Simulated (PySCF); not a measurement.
H2ClSi, charge +1, singlet, geometry from GFN2-xTB (a state made from the parent by changing its charge); PW6B95/aug-cc-pVDZ run with PySCF.

PySCF was given this input:
```python
from pyscf import gto, scf, dft

mol = gto.M(
    atom='''
Si   -0.942696    0.010125   -0.027079
Cl    0.980993   -0.010537    0.028179
H    -1.725989    1.238659   -0.066547
H    -1.753149   -1.201289   -0.033390
''',
    basis='aug-cc-pvdz',
    charge=1,
    spin=0,
    verbose=4,
)

mf = dft.RKS(mol)
mf.xc = 'pw6b95'
mf.kernel()
mf.analyze()
```

The log (banner, timings and long lists left out):

```
PySCF version 2.14.0

[INPUT] verbose = 4
[INPUT] num. atoms = 4
[INPUT] num. electrons = 32
[INPUT] charge = 1
[INPUT] spin (= nelec alpha-beta = 2S) = 0
[INPUT] symmetry False subgroup None
[INPUT] Mole.unit = angstrom
[INPUT] Symbol           X                Y                Z      unit          X                Y                Z       unit  Magmom
[INPUT]  1 Si    -0.942696000000   0.010125000000  -0.027079000000 AA   -1.781437258723   0.019133477011  -0.051171893727 Bohr   0.0
[INPUT]  2 Cl     0.980993000000  -0.010537000000   0.028179000000 AA    1.853808100115  -0.019912044175   0.053250592464 Bohr   0.0
[INPUT]  3 H     -1.725989000000   1.238659000000  -0.066547000000 AA   -3.261646504012   2.340726271728  -0.125755604411 Bohr   0.0
[INPUT]  4 H     -1.753149000000  -1.201289000000  -0.033390000000 AA   -3.312971465555  -2.270107206453  -0.063097955299 Bohr   0.0

nuclear repulsion = 81.8538883047442
number of shells = 26
number of NR pGTOs = 122
number of NR cGTOs = 72
basis = aug-cc-pvdz
ecp = {}

******** <class 'pyscf.dft.rks.RKS'> ********
method = RKS
initial guess = minao
damping factor = 0
level_shift factor = 0
DIIS = <class 'pyscf.scf.diis.CDIIS'>
diis_start_cycle = 1
diis_space = 8
diis_damp = 0
SCF conv_tol = 1e-09
SCF conv_tol_grad = None
SCF max_cycles = 50
direct_scf = True
direct_scf_tol = 1e-13
XC library pyscf.dft.libxc version 7.1.2
    S. Lehtola, C. Steigemann, M. J. T. Oliveira, and M. A. L. Marques,  SoftwareX 7, 1–5 (2018)
XC functionals = pw6b95
    Y. Zhao and D. G. Truhlar,  J. Phys. Chem. A 109, 5656 (2005)
radial grids:
    Treutler-Ahlrichs [JCP 102, 346 (1995); DOI:10.1063/1.469408] (M4) radial grids

becke partition: Becke, JCP 88, 2547 (1988); DOI:10.1063/1.454033
pruning grids: <function nwchem_prune>
grids dens level: 3
symmetrized grids: False
atomic radii adjust function: <function treutler_atomic_radii_adjust>
small_rho_cutoff = 0
Set gradient conv threshold to 3.16228e-05
Initial guess from minao.
tot grids = 57680
init E= -751.636290721233
  HOMO = -0.358749090545961  LUMO = -0.128210502732087  gap/eV = 6.27327
cycle= 1 E= -751.164329429099  delta_E= 0.472  |g|= 0.314  |ddm|= 1.55
  HOMO = -0.590068219964164  LUMO = -0.402156674232728  gap/eV = 5.11333
cycle= 2 E= -751.152131741403  delta_E= 0.0122  |g|= 0.397  |ddm|= 0.776
  HOMO = -0.607263522820222  LUMO = -0.362131850248326  gap/eV = 6.67037
cycle= 3 E= -751.204219033793  delta_E= -0.0521  |g|= 0.0519  |ddm|= 0.432
  HOMO = -0.59337400794992  LUMO = -0.351235833413726  gap/eV = 6.58892
cycle= 4 E= -751.205030637257  delta_E= -0.000812  |g|= 0.0083  |ddm|= 0.071
  HOMO = -0.594029172855676  LUMO = -0.350787466625132  gap/eV = 6.61894
cycle= 5 E= -751.20505024349  delta_E= -1.96e-05  |g|= 0.00197  |ddm|= 0.00911
  HOMO = -0.593810717602028  LUMO = -0.350717569181288  gap/eV = 6.61490
cycle= 6 E= -751.205051426108  delta_E= -1.18e-06  |g|= 0.000688  |ddm|= 0.00251
  HOMO = -0.59383430261546  LUMO = -0.350734614263373  gap/eV = 6.61508
cycle= 7 E= -751.20505129596  delta_E= 1.3e-07  |g|= 0.000352  |ddm|= 0.00503
  HOMO = -0.593856477171047  LUMO = -0.350748625773684  gap/eV = 6.61530
cycle= 8 E= -751.205051352735  delta_E= -5.68e-08  |g|= 0.000353  |ddm|= 0.0021
  HOMO = -0.593857093738714  LUMO = -0.350751157441638  gap/eV = 6.61525
cycle= 9 E= -751.205051391814  delta_E= -3.91e-08  |g|= 0.000672  |ddm|= 0.00107
  HOMO = -0.593858849303503  LUMO = -0.350753295309633  gap/eV = 6.61524
cycle= 10 E= -751.205051387206  delta_E= 4.61e-09  |g|= 0.000623  |ddm|= 9.25e-05
  HOMO = -0.593857542369108  LUMO = -0.350750695190137  gap/eV = 6.61527
cycle= 11 E= -751.20505136576  delta_E= 2.14e-08  |g|= 0.000419  |ddm|= 0.000533
  HOMO = -0.593856349324428  LUMO = -0.350750916487419  gap/eV = 6.61524
cycle= 12 E= -751.205051357038  delta_E= 8.72e-09  |g|= 0.000359  |ddm|= 0.000318
  HOMO = -0.593856863772375  LUMO = -0.350750732439048  gap/eV = 6.61525
cycle= 13 E= -751.205051346248  delta_E= 1.08e-08  |g|= 0.000323  |ddm|= 0.000386
  HOMO = -0.593856896577066  LUMO = -0.350751511905984  gap/eV = 6.61523
cycle= 14 E= -751.205051334009  delta_E= 1.22e-08  |g|= 0.000308  |ddm|= 0.000495
  HOMO = -0.593856751764585  LUMO = -0.350752484002839  gap/eV = 6.61520
cycle= 15 E= -751.205051298147  delta_E= 3.59e-08  |g|= 0.000334  |ddm|= 0.00138
  HOMO = -0.593857181190719  LUMO = -0.350755235831935  gap/eV = 6.61514
cycle= 16 E= -751.205051236832  delta_E= 6.13e-08  |g|= 0.000429  |ddm|= 0.00199
  HOMO = -0.593857148645494  LUMO = -0.350753931185737  gap/eV = 6.61518
cycle= 17 E= -751.205051273286  delta_E= -3.65e-08  |g|= 0.000376  |ddm|= 0.00112
  HOMO = -0.593857177226439  LUMO = -0.350754619797875  gap/eV = 6.61516
cycle= 18 E= -751.205051264438  delta_E= 8.85e-09  |g|= 0.000393  |ddm|= 0.000292
  HOMO = -0.59385710860861  LUMO = -0.350754546214699  gap/eV = 6.61516
cycle= 19 E= -751.205051263983  delta_E= 4.55e-10  |g|= 0.000389  |ddm|= 9.98e-05
  HOMO = -0.593856179696712  LUMO = -0.350755852828465  gap/eV = 6.61510
cycle= 20 E= -751.205051243537  delta_E= 2.04e-08  |g|= 0.000506  |ddm|= 0.00138
  HOMO = -0.593856878539055  LUMO = -0.35075420815514  gap/eV = 6.61516
cycle= 21 E= -751.205051246152  delta_E= -2.62e-09  |g|= 0.000787  |ddm|= 0.000607
  HOMO = -0.593856363959591  LUMO = -0.350744880156963  gap/eV = 6.61540
cycle= 22 E= -751.205051200787  delta_E= 4.54e-08  |g|= 0.000517  |ddm|= 0.00963
  HOMO = -0.59385449703023  LUMO = -0.350749692269933  gap/eV = 6.61522
cycle= 23 E= -751.205050846602  delta_E= 3.54e-07  |g|= 0.000902  |ddm|= 0.00764
  HOMO = -0.593854794810335  LUMO = -0.3507503252358  gap/eV = 6.61521
cycle= 24 E= -751.2050514495  delta_E= -6.03e-07  |g|= 0.000726  |ddm|= 0.00937
  HOMO = -0.593856745360175  LUMO = -0.350752381090486  gap/eV = 6.61521
cycle= 25 E= -751.205051385067  delta_E= 6.44e-08  |g|= 0.000631  |ddm|= 0.00198
  HOMO = -0.593856736522641  LUMO = -0.350752594908143  gap/eV = 6.61520
cycle= 26 E= -751.205051367395  delta_E= 1.77e-08  |g|= 0.000473  |ddm|= 0.000375
  HOMO = -0.593856987876628  LUMO = -0.35075308586778  gap/eV = 6.61519
cycle= 27 E= -751.205051363505  delta_E= 3.89e-09  |g|= 0.000392  |ddm|= 0.000449
  HOMO = -0.593857704321766  LUMO = -0.350753119723356  gap/eV = 6.61521
cycle= 28 E= -751.205051363146  delta_E= 3.59e-10  |g|= 0.00037  |ddm|= 0.00024
  HOMO = -0.593856940583618  LUMO = -0.350754894413347  gap/eV = 6.61514
cycle= 29 E= -751.205051340812  delta_E= 2.23e-08  |g|= 0.000299  |ddm|= 0.00107
  HOMO = -0.593857494983731  LUMO = -0.350751905727911  gap/eV = 6.61524
cycle= 30 E= -751.205051383178  delta_E= -4.24e-08  |g|= 0.000448  |ddm|= 0.00155
  HOMO = -0.593857421589181  LUMO = -0.350751328410724  gap/eV = 6.61525
cycle= 31 E= -751.205051371797  delta_E= 1.14e-08  |g|= 0.000387  |ddm|= 0.000388
  HOMO = -0.59385813000007  LUMO = -0.350752781287812  gap/eV = 6.61523
cycle= 32 E= -751.205051343704  delta_E= 2.81e-08  |g|= 0.000298  |ddm|= 0.00109
  HOMO = -0.593857592063776  LUMO = -0.350755248602886  gap/eV = 6.61515
cycle= 33 E= -751.205051310837  delta_E= 3.29e-08  |g|= 0.000332  |ddm|= 0.00129
  HOMO = -0.593857826703967  LUMO = -0.350756096814959  gap/eV = 6.61514
cycle= 34 E= -751.205051308551  delta_E= 2.29e-09  |g|= 0.000337  |ddm|= 0.000161
  HOMO = -0.593857165018393  LUMO = -0.350750643675046  gap/eV = 6.61527
cycle= 35 E= -751.205051397296  delta_E= -8.87e-08  |g|= 0.000786  |ddm|= 0.00334
  HOMO = -0.5938570648002  LUMO = -0.350754876817351  gap/eV = 6.61515
cycle= 36 E= -751.205051298974  delta_E= 9.83e-08  |g|= 0.000345  |ddm|= 0.00358
  HOMO = -0.593857363474578  LUMO = -0.350755057100934  gap/eV = 6.61515
cycle= 37 E= -751.205051289065  delta_E= 9.91e-09  |g|= 0.000359  |ddm|= 0.000344
  HOMO = -0.593857488773773  LUMO = -0.350752982668685  gap/eV = 6.61521
cycle= 38 E= -751.205051343677  delta_E= -5.46e-08  |g|= 0.000291  |ddm|= 0.00215
  HOMO = -0.593858458486174  LUMO = -0.350748918016499  gap/eV = 6.61535
cycle= 39 E= -751.205051394582  delta_E= -5.09e-08  |g|= 0.000165  |ddm|= 0.00424
  HOMO = -0.593858004207735  LUMO = -0.35074664913123  gap/eV = 6.61540
cycle= 40 E= -751.205051368679  delta_E= 2.59e-08  |g|= 0.000183  |ddm|= 0.00312
  HOMO = -0.593860153192434  LUMO = -0.350747565904203  gap/eV = 6.61543
cycle= 41 E= -751.205051375131  delta_E= -6.45e-09  |g|= 0.000156  |ddm|= 0.000891
  HOMO = -0.593859552430752  LUMO = -0.350748262199417  gap/eV = 6.61540
cycle= 42 E= -751.205051363599  delta_E= 1.15e-08  |g|= 0.000192  |ddm|= 0.00159
  HOMO = -0.593860695434427  LUMO = -0.350751570392096  gap/eV = 6.61534
cycle= 43 E= -751.205051338749  delta_E= 2.48e-08  |g|= 0.000262  |ddm|= 0.00158
  HOMO = -0.593858143340745  LUMO = -0.35074934074164  gap/eV = 6.61533
cycle= 44 E= -751.205051368083  delta_E= -2.93e-08  |g|= 0.000179  |ddm|= 0.00147
  HOMO = -0.593858211784442  LUMO = -0.350751484577033  gap/eV = 6.61527
cycle= 45 E= -751.205051378619  delta_E= -1.05e-08  |g|= 0.000136  |ddm|= 0.00059
  HOMO = -0.593857942890024  LUMO = -0.350750672742481  gap/eV = 6.61529
cycle= 46 E= -751.20505138699  delta_E= -8.37e-09  |g|= 9.76e-05  |ddm|= 0.000799
  HOMO = -0.59385716057626  LUMO = -0.350750976988697  gap/eV = 6.61526
cycle= 47 E= -751.205051414605  delta_E= -2.76e-08  |g|= 0.0004  |ddm|= 0.00199
  HOMO = -0.593857324525885  LUMO = -0.350750980429632  gap/eV = 6.61526
cycle= 48 E= -751.205051394038  delta_E= 2.06e-08  |g|= 9.4e-05  |ddm|= 0.00118
  HOMO = -0.593857671573222  LUMO = -0.350751193693084  gap/eV = 6.61526
cycle= 49 E= -751.205051389529  delta_E= 4.51e-09  |g|= 9.44e-05  |ddm|= 0.000609
  HOMO = -0.59385759171579  LUMO = -0.350751463303669  gap/eV = 6.61525
cycle= 50 E= -751.205051385291  delta_E= 4.24e-09  |g|= 0.000109  |ddm|= 0.000483
SCF not converged.
SCF energy = -751.205051385291
**** SCF Summaries ****
Total Energy =                        -751.205051385291199
Nuclear Repulsion Energy =              81.853888304744160
One-electron Energy =                -1191.545586431057927
Two-electron Energy =                  358.486646741022582
Two-electron Coulomb Energy =          408.771690670938312
DFT Exchange-Correlation Energy =      -50.285043929915730
HOMO-LUMO gap [eV] =                     6.615254704049914
**** MO energy ****
MO #1   energy= -102.224208759404  occ= 2
MO #2   energy= -66.8178759768806  occ= 2
MO #3   energy= -9.85037979125872  occ= 2
MO #4   energy= -7.58194033518635  occ= 2
MO #5   energy= -7.57724983899667  occ= 2
MO #6   energy= -7.57449153487051  occ= 2
MO #7   energy= -5.71975994121694  occ= 2
MO #8   energy= -4.05907915819176  occ= 2
MO #9   energy= -4.05235335883339  occ= 2
MO #10  energy= -4.04901271964276  occ= 2
MO #11  energy= -1.14036814449323  occ= 2
MO #12  energy= -0.819499958213956 occ= 2
MO #13  energy= -0.685514576340776 occ= 2
MO #14  energy= -0.665582531801662 occ= 2
MO #15  energy= -0.63052290625642  occ= 2
MO #16  energy= -0.59385759171579  occ= 2
MO #17  energy= -0.350751463303669 occ= 0
MO #18  energy= -0.25012450725196  occ= 0
MO #19  energy= -0.17965936848902  occ= 0
MO #20  energy= -0.152965633278273 occ= 0
MO #21  energy= -0.146691855703989 occ= 0
MO #22  energy= -0.106039417359227 occ= 0
MO #23  energy= -0.104821289881699 occ= 0
MO #24  energy= -0.102343531727201 occ= 0
 ** Mulliken pop on meta-lowdin orthogonal AOs  **
 ** Mulliken pop  **
 ** Mulliken atomic charges  **
charge of    0Si =      0.97466
charge of    1Cl =      0.01875
charge of    2H =      0.00329
charge of    3H =      0.00329

WARN: System has nonzero charge 1; the dipole moment is origin-dependent.
Location of origin: [0. 0. 0.]

Dipole moment(X, Y, Z, Debye): -3.39371,  0.03647, -0.09748
```

The run did not converge; its last values are not results.
